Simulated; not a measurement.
The numbers below are computed, except where a source is named.
Hs4+, 104 electrons, occupied as [Rn] 5f14 6d4.

Level of theory: scalar-relativistic Kohn-Sham, SCAN, spin-unpolarised, spherical densities, finite nucleus; meta-GGA in the generalised Kohn-Sham scheme; Fermi nuclear charge, rms radius 5.97 fm (estimated from 0.836 A^(1/3) + 0.57 fm) (a radial shooting solver on a logarithmic mesh with Libxc functionals).

Energy parts (eV):
total: -1157244.28
kinetic: 1486429.94
electron-nucleus: -3039159.52
Hartree: 412794.01
exchange-correlation: -17308.71

Orbitals (lengths in bohr, moments of r in powers of bohr; <r^-3> diverges for s and p1/2):
| orbital | occ. | eigenvalue (eV) | <1/r> | <r^-3> | <r^2> |
|---|---|---|---|---|---|
| 1s | 2 | -174337.6 | 170.6 | - | 0.0001598 |
| 2s | 2 | -34938.96 | 40.34 | - | 0.002332 |
| 2p | 6 | -26924.27 | 29.85 | 97520 | 0.002340 |
| 3s | 2 | -9312.779 | 14.51 | - | 0.01509 |
| 3p | 6 | -7156.821 | 11.66 | 25280 | 0.01763 |
| 3d | 10 | -5739.473 | 10.55 | 2336 | 0.01499 |
| 4s | 2 | -2639.838 | 6.346 | - | 0.06766 |
| 4p | 6 | -1939.879 | 5.275 | 7218 | 0.08378 |
| 4d | 10 | -1397.500 | 4.730 | 626.4 | 0.09049 |
| 4f | 14 | -879.8142 | 4.375 | 146.3 | 0.08294 |
| 5s | 2 | -687.4046 | 2.975 | - | 0.2665 |
| 5p | 6 | -458.4055 | 2.475 | 1979 | 0.3510 |
| 5d | 10 | -264.2774 | 2.108 | 150.4 | 0.4570 |
| 5f | 14 | -86.3268 | 1.635 | 23.59 | 0.7459 |
| 6s | 2 | -146.6935 | 1.314 | - | 1.177 |
| 6p | 6 | -89.5058 | 1.012 | 348.7 | 1.836 |
| 6d | 4 | -44.5555 | 0.7223 | 16.57 | 3.444 |

The highest occupied level is 6d at -44.556 eV. The density falls to 0.001 e/bohr^3 at r = 3.39 bohr. Summed over all electrons, <r^2> = 47.81 bohr^2, which gives a Langevin (diamagnetic) susceptibility term of -37.9 x 10^-6 cm^3/mol. For comparison, the ionisation energy in NIST's Atomic Spectra Database is 51.2 eV (semi-empirical). In exact Kohn-Sham theory the highest level is minus the ionisation energy, but local and semilocal functionals leave it too shallow, through self-interaction and a potential that decays too fast; potentials with the right tail come closer.

Beside tabulated values, note that spin-unpolarised runs miss the spin-polarisation part of the exchange energy of open shells, and scalar-relativistic runs lack spin-orbit coupling.

Empty levels of this run are not shown, since the potential may be unsettled where no density lies.

Timing: the run behind this needed 0.24 s (wall time) on one thread (processor not recorded).
